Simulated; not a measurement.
Reaction (SMILES): C=CCCC(C)C [5-methylhex-1-ene] -> C=CC[CH]C(C)C + H atom (the C-H bond at the site shown breaks; other sites are not compared here)
Structures are relaxed separately at B3LYP-D3(BJ)/def2-TZVP, one conformer each, not searched for the lowest.

Wanted: bond dissociation energy (electronic energy difference), in kcal/mol. Correlated levels leave the core frozen unless marked. Open shells are spin-unrestricted. Spin-orbit coupling is left out. Non-relativistic. Basis-set limits of correlation are two-point, X^-3; Hartree-Fock from the larger set. [CCSD(T)-MP2]/basis is that difference in the basis named.

RI-MP2/CBS(cc-pVTZ,cc-pVQZ)+[CCSD(T)-MP2]/cc-pVTZ gives 107.5 kcal/mol.

Another calculation gave 100.8 kcal/mol. Which level was it?
(A) B2PLYP/def2-TZVPD
(B) r2SCAN0/def2-TZVPD
(C) SVWN5/def2-TZVPD

B, r2SCAN0/def2-TZVPD. The others give 103.8 (B2PLYP), 113.2 (SVWN5) kcal/mol.
